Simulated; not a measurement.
Input (BLYP/def2-TZVPD):

Input:
```yaml
crystal:
  periodic: [false, false, false]
  atoms:
    - {symbol: Au, position_ang: [-0.00000000, -0.00000000, -0.43695199]}
    - {symbol: Cl, position_ang: [0.00000000, 0.00000000, 2.03054158]}
basis:
  gaussian:
    orbitals: def2-TZVPD
hamiltonian:
  xc: {name: BLYP}
total_charge: -1
magnetization: {spin_polarized: true, initial_magnetization: 1}
output: {forces: true}
```

Output:

```
WARN dft: RAYON_NUM_THREADS=1 ignored (pool sized by the plan → 1); use --threads N
Functional definition: BLYP
integrals: 0.02 GiB planned
648 factors; their error is unknown
mean field: 0.25 GiB planned
mean field evaluation 1: about -16211.6114 eV, gradient 4.0e1 eV
mean field evaluation 2: about -16199.0251 eV, gradient 7.1e1 eV
mean field evaluation 4: about -16218.1179 eV, gradient 9.9e0 eV
mean field evaluation 8: about -16218.6663 eV, gradient 5.8e-2 eV
mean field evaluation 16: about -16216.1030 eV, gradient 1.0e1 eV
mean field -16218.66636110 eV, -596.0249953636 hartree, gradient 3.5e-5 eV, S^2 0.751446; 3 other end points of the search recorded, 0 dependent functions left out
the calculation of the forces begins
reference -16218.66659733 eV, -596.0250040450 hartree; 19, 18 occupied and 70, 71 virtual orbitals, 648 factors
Total energy: -16218.66659733 eV, -596.0250040450 hartree
Atom 0 at    -0.000000    -0.000000    -0.436952 Å, force     0.000000    -0.000000    -0.211890 eV/Å
Atom 1 at     0.000000     0.000000     2.030542 Å, force    -0.000000     0.000000     0.211890 eV/Å
Dipole moment:     0.000000    -0.000000    -0.660611 e Å
```
